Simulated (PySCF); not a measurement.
Compound: 2,6-lutidine, C7H9N.
SMILES: `CC1=CC=CC(C)=N1`

Theory: TDDFT wB97X-D/def2-SVPD, vertical, gas phase, core orbitals frozen in the response (PySCF 2.14.0, density-fitted response routines). Geometry: PBE0-D3(BJ)/def2-SVP; no solvent, vibrations or thermal averaging.

```tsv
state	E (eV)	E (hartree)	f	|μ| (D)	symmetry	main configurations (H = HOMO, L = LUMO)
S1	5.18	0.1902	0.0035	0.42	B1 or B2	H-1→L (98%)
S2	5.32	0.1956	0.0000	0.00	–	H-1→L+1 (99%)
S3	5.42	0.1991	0.068	1.82	B1 or B2	H→L (79%), H-2→L+1 (20%)
S4	6.09	0.2238	0.098	2.06	A1	H→L+1 (86%), H-2→L (12%)
S5	7.17	0.2637	0.0000	0.03	–	H→L+2 (90%)
S6	7.28	0.2675	0.637	4.81	B1 or B2	H-2→L+1 (77%), H→L (19%)
```

The lowest singlet comes at 240 nm (499 kJ/mol) in the ultraviolet; it is very weak; its leading configuration is HOMO-1→LUMO (98%). The most intense listed level is S6 at 7.28 eV (170 nm, f = 0.637), 2.10 eV above S1. It is the last of those listed, so stronger ones may follow. Löwdin shares by element: HOMO carbon 72% or more (atoms not listed hold the other 28%); LUMO carbon 47% or more, nitrogen 21% (atoms not listed hold the other 32%). Of the 6 states listed, 3 reach f = 0.01 and 2 stay under 0.0005. Orbital energies (eV): HOMO-3 -11.98, HOMO-2 -9.95, HOMO-1 -9.13, HOMO -8.79, LUMO 1.19, LUMO+1 1.33, LUMO+2 2.41. The oscillator strengths of these states sum to 0.807; summed over the whole spectrum of an exact calculation they would give the number of electrons, 58 (Thomas–Reiche–Kuhn). Symmetry labels in C2v follow from the direction of the transition dipole and are given only for states with f of 0.002 or more; B1 and B2 swap with the choice of axes. Singlets were solved by full linear response.

Cost: the TDDFT wB97X-D/def2-SVPD run behind this (17 atoms in its input) took 99 s on one thread of AMD EPYC, with a peak memory of 1 GiB. The host was shared, so the time is rough.
